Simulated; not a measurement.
Polarisability of the plutonium ion Pu+, [Rn] 5f6 7s1, at imaginary frequency. All-electron calculation, scalar-relativistic Kohn-Sham, LB94 model potential, spin-unpolarised, spherical densities, finite nucleus; Fermi nuclear charge, rms radius 5.8948 fm. Program: a radial shooting solver on a logarithmic mesh with Libxc functionals. Response by self-consistent Sternheimer equations with the Hartree and adiabatic LDA kernel, the relativistic mass of each level held fixed and spin-orbit coupling left out.

| w (hartree) | alpha1(iw) (bohr^3) |
|---|---|
| 0.00266 | 46.88 |
| 0.0143 | 46.65 |
| 0.0360 | 45.40 |
| 0.0697 | 41.86 |
| 0.118 | 35.36 |
| 0.186 | 27.16 |
| 0.280 | 19.65 |
| 0.413 | 14.08 |
| 0.605 | 10.15 |
| 0.892 | 7.169 |
| 1.35 | 4.723 |
| 2.12 | 2.766 |
| 3.59 | 1.367 |
| 6.94 | 0.5111 |
| 17.5 | 0.1142 |

Static values: alpha1 = 46.89 bohr^3 (6.949 angstrom^3; uncoupled 96.79).

Time and hardware: the calculation behind this needed 1.3 s (wall time) on one thread (processor not recorded).
